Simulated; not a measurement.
Problem. Ts, 117 electrons, occupied as [Rn] 5f14 6d10 7s2 7p4 7d1 (a chosen configuration; the ground configuration is not known). Method: Dirac Kohn-Sham, LDA (Slater exchange, Perdew-Wang correlation), spin-unpolarised, spherical densities, point nucleus; open shells fill j = l - 1/2 first; computed with a radial shooting solver on a logarithmic mesh with Libxc functionals. Some entries of the table are withheld. Estimate them.

| orbital | occ. | eigenvalue (hartree) | <1/r> (bohr^-1) | r(max) (bohr) |
|---|---|---|---|---|
| 1s1/2 | 2 | -8046.924 | 222.2 | 0.004497 |
| 2s1/2 | 2 | -1675.240 | 60.52 | (1) |
| 2p1/2 | 2 | -1622.592 | 59.86 | 0.01966 |
| 2p3/2 | 4 | -1102.004 | 30.30 | 0.03282 |
| 3s1/2 | 2 | -453.4106 | 20.56 | 0.09112 |
| 3p1/2 | 2 | -430.7015 | 20.29 | 0.08273 |
| 3p3/2 | 4 | -303.6067 | 12.42 | 0.1081 |
| 3d3/2 | 4 | -273.4779 | 12.32 | 0.08129 |
| 3d5/2 | 6 | -253.3776 | 11.32 | 0.08724 |
| 4s1/2 | 2 | -132.8334 | 8.575 | 0.2026 |
| 4p1/2 | 2 | -122.1963 | 8.397 | 0.1974 |
| 4p3/2 | 4 | -85.41776 | 5.739 | 0.2435 |
| 4d3/2 | 4 | -70.61494 | 5.574 | 0.2294 |
| 4d5/2 | 6 | -65.07523 | 5.213 | 0.2407 |
| 4f5/2 | 6 | -45.70762 | 5.008 | 0.1952 |
| 4f7/2 | 8 | -44.05352 | 4.874 | 0.1999 |
| 5s1/2 | 2 | -36.47643 | 3.939 | 0.4017 |
| 5p1/2 | 2 | -31.73600 | 3.799 | 0.4051 |
| 5p3/2 | 4 | -20.80910 | 2.773 | 0.4899 |
| 5d3/2 | 4 | -14.43546 | 2.578 | 0.5025 |
| 5d5/2 | 6 | -12.96709 | 2.427 | 0.5250 |
| 6s1/2 | 2 | -7.72830 | 1.783 | 0.7807 |
| 6p1/2 | 2 | -5.93710 | 1.660 | 0.8148 |
| 5f5/2 | 6 | -5.33358 | 2.091 | 0.5520 |
| 5f7/2 | 8 | -4.99748 | 2.036 | 0.5637 |
| 6p3/2 | 4 | -3.38015 | 1.230 | 1.003 |
| 6d3/2 | 4 | (2) | 0.9996 | 1.149 |
| 6d5/2 | 6 | (3) | 0.9300 | 1.215 |
| 7s1/2 | 2 | -1.02198 | 0.7112 | 1.669 |
| 7p1/2 | 2 | -0.57769 | 0.6000 | 1.881 |
| 7p3/2 | 2 | -0.27263 | 0.4187 | 2.524 |
| 7d3/2 | 1 | -0.02614 | 0.1710 | 5.436 |
| 7d5/2 | 0 | -0.02287 | 0.1548 | 6.230 |

Solution. 
(1) 2s1/2 r(max) (bohr): 0.03122
(2) 6d3/2 eigenvalue (hartree): -1.36590
(3) 6d5/2 eigenvalue (hartree): -1.13539

Timing: the run behind this needed 0.24 s on one thread of Arm Neoverse V2. The host was shared with other jobs.
